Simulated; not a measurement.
Reaction (ligand exchange at a B–C bond): `CB1CN1` + H–F → `FB1CN1` + CH₄

Calculated with an electronic-structure code (gas phase, PBE0-D4/def2-TZVP geometries, no zero-point term in ΔE). CCSD(T)/CBS adds triple-zeta CCSD(T) − MP2 to the extrapolated MP2 energy (def2 sets, frozen cores). This one scheme is used for every species. Functionals use def2-TZVPP. B3LYP here is the variant with VWN-RPA as its local correlation; programs differ in this.

(1) Is it downhill or uphill in electronic energy at CCSD(T)/CBS, and by how much? (Estimate.)

(2) What do these levels give: LDA (SPW92), BLYP-D4, B3LYP-D4, ωB97M-V, B2PLYP, PBE, HF/def2-SVP, CCSD(T)/def2-SVP, MP2/def2-TZVPP, SCS-MP2/def2-TZVPP, HF/def2-QZVPP, MP2/def2-QZVPP? (An estimate is asked.)

Largest T1 diagnostic among the species: 0.012.

## Answers

(1) The program gave: Downhill: ΔE = -102.9 kJ/mol.

(2) The calculation gave: LDA (SPW92) -104.8, BLYP-D4 -115.1, B3LYP-D4 -114.1, ωB97M-V -109.9, B2PLYP -114.7, PBE -108.0, HF/def2-SVP -135.3, CCSD(T)/def2-SVP -127.0, MP2/def2-TZVPP -103.8, SCS-MP2/def2-TZVPP -109.2, HF/def2-QZVPP -126.6, MP2/def2-QZVPP -101.7 kJ/mol.

The D4 term adds +4.4 kJ/mol with B3LYP and +2.5 kJ/mol with PBE0; it sums over pairs of atoms, weighted by their polarisabilities, and B3LYP, whose exchange is more repulsive, gets the larger term. At CCSD(T), def2-SVP lies −24.1 kJ/mol from the extrapolated value and def2-TZVPP −3.7 kJ/mol. Leaving LDA and LC-ωPBE aside and taking each functional with its dispersion term where it has one, the values, not all of them listed here, spread over 16.8 kJ/mol, from B97M-V to revPBE-D4. LDA lies +3.2 kJ/mol from PBE without D4.

Wall times of runs on species here (2 to 10 atoms): revPBE-D4/def2-TZVPP single point (4 runs), 0.15 to 2.3 s each; PBE0-D4/def2-TZVPP single point (4 runs), 0.15 to 2.8 s each; wB97M-V/def2-TZVPP single point (4 runs), 0.55 to 12 s each; PBE0-D4/def2-TZVP vibrational analysis (4 runs), 1.2 s to 2 min each. They ran on 2 threads of Arm Neoverse V1 or Arm Neoverse V2 (where recorded). Some hosts were shared, so the times are rough. The program was a development build.
